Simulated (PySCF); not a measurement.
Isomers of [C8H13P2]- (charge -1), one GFN2-xTB conformer each. Single-point energies are computed at PBE0/pcSseg-1 (PySCF, gas phase, no added dispersion term), electronic only.

```json
{"SMILES": "CCc1[p-]cpc1C(C)C", "GFN2-xTB relative energy (kJ/mol)": "4.7"}
{"SMILES": "Cc1pc(C(C)C)[p-]c1C", "GFN2-xTB relative energy (kJ/mol)": "0.0"}
{"SMILES": "Cc1c[p-]c(C(C)(C)C)p1", "GFN2-xTB relative energy (kJ/mol)": "0.3"}
```

Conformers: `[CH3:1][CH2:2][c:3]1[p-:4][cH:5][p:6][c:7]1[CH:8]([CH3:9])[CH3:10]` (charge -1) with C1–C2–C3–P4 98°, P6–C7–C8–C9 -61°; `[CH3:1][c:2]1[p:3][c:4]([CH:5]([CH3:6])[CH3:7])[p-:8][c:9]1[CH3:10]` (charge -1) with P3–C4–C5–C6 -118°.

**Question.** What does PBE0/pcSseg-1 give for the same structures?

**Answer.** 
| SMILES | PBE0/pcSseg-1 E (Eh) | PBE0/pcSseg-1 (kJ/mol) | GFN2-xTB (kJ/mol) | point group |
| --- | --- | --- | --- | --- |
| Cc1pc(C(C)C)[p-]c1C | -994.72069 | 0.0 | 0.0 | – |
| Cc1c[p-]c(C(C)(C)C)p1 | -994.71918 | 3.9 | 0.3 | C1 |
| CCc1[p-]cpc1C(C)C | -994.71915 | 4.0 | 4.7 | C1 |

Both levels put the same isomer lowest; measured from each level's own lowest isomer, the values differ by up to 3.6 kJ/mol (Cc1c[p-]c(C(C)(C)C)p1: 0.3 against 3.9). Neighbours under 21 kJ/mol apart (Cc1pc(C(C)C)[p-]c1C and Cc1c[p-]c(C(C)(C)C)p1; Cc1c[p-]c(C(C)(C)C)p1 and CCc1[p-]cpc1C(C)C) can change places with a better method, another conformer or zero-point energy.

**Question.** As an exercise, what shares would exp(−E/RT) give at 1000 K from these electronic energies alone (no entropy, no degeneracies)?

**Answer.** RT = 8.314 kJ/mol: Cc1pc(C(C)C)[p-]c1C 44.7 %, Cc1c[p-]c(C(C)(C)C)p1 27.8 %, CCc1[p-]cpc1C(C)C 27.5 %.

Time and hardware: 3 timed runs behind this (PBE0/pcSseg-1 NMR shielding; inputs of 23 atoms) took 75 s to 3.6 min of wall time each, on one thread of Arm Neoverse V1 or Intel Xeon Platinum 8488C (where recorded). Some hosts were shared, so the times are rough.
